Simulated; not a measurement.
Results of a calculation; reference values are marked as such.
Gd2+, 62 electrons, occupied as [Xe] 4f8 (not the ground configuration).

Code: a radial shooting solver on a logarithmic mesh with Libxc functionals. Model: scalar-relativistic Kohn-Sham, PBEsol, spin-polarised, spherical densities, finite nucleus; open shells are filled with parallel spins first (spin-orbit coupling, left out, can overturn this in heavy ions); Fermi nuclear charge, rms radius 5.1569 fm.

Energy parts (eV):
| part | energy |
|---|---|
| total | -306567.51 |
| kinetic | 329111.55 |
| electron-nucleus | -747464.24 |
| Hartree | 118452.04 |
| exchange-correlation | -6666.86 |

Orbitals (lengths in bohr, moments of r in powers of bohr; r(max) is where P^2 peaks):
\begin{tabular}{lrrrrr}
orbital & occ. & eigenvalue (eV) & <r^2> & <1/r> & r(max) \\ \hline
1s up & 1 & -50080.91 & 0.0006553 & 71.62 & 0.01392 \\
1s down & 1 & -50080.91 & 0.0006553 & 71.62 & 0.01392 \\
2s up & 1 & -8274.599 & 0.01028 & 16.61 & 0.07903 \\
2s down & 1 & -8274.545 & 0.01028 & 16.61 & 0.07903 \\
2p up & 3 & -7366.069 & 0.008284 & 15.52 & 0.06395 \\
2p down & 3 & -7366.032 & 0.008284 & 15.52 & 0.06395 \\
3s up & 1 & -1838.910 & 0.06834 & 6.094 & 0.2244 \\
3s down & 1 & -1836.773 & 0.06824 & 6.099 & 0.2243 \\
3p up & 3 & -1557.369 & 0.06851 & 5.730 & 0.2201 \\
3p down & 3 & -1555.244 & 0.06839 & 5.735 & 0.2200 \\
3d up & 5 & -1185.080 & 0.05756 & 5.438 & 0.1800 \\
3d down & 5 & -1183.442 & 0.05741 & 5.443 & 0.1799 \\
4s up & 1 & -376.8367 & 0.3462 & 2.567 & 0.5160 \\
4s down & 1 & -371.9231 & 0.3462 & 2.566 & 0.5158 \\
4p up & 3 & -284.1631 & 0.3915 & 2.358 & 0.5386 \\
4p down & 3 & -279.2780 & 0.3916 & 2.357 & 0.5384 \\
4d up & 5 & -155.9636 & 0.4739 & 2.074 & 0.5599 \\
4d down & 5 & -151.1214 & 0.4754 & 2.072 & 0.5597 \\
4f up & 7 & -18.0333 & 1.094 & 1.479 & 0.5729 \\
4f down & 1 & -13.8467 & 1.314 & 1.426 & 0.5759 \\
5s up & 1 & -60.8585 & 2.033 & 0.9856 & 1.203 \\
5s down & 1 & -58.2117 & 2.094 & 0.9683 & 1.215 \\
5p up & 3 & -38.7657 & 2.815 & 0.8283 & 1.368 \\
5p down & 3 & -36.8074 & 2.935 & 0.8085 & 1.389 \\
\end{tabular}

The highest occupied level is 4f down at -13.847 eV. Spin moment in Bohr magnetons: 6.

Run time: the calculation behind this took 0.38 s of wall time on one thread (processor not recorded).
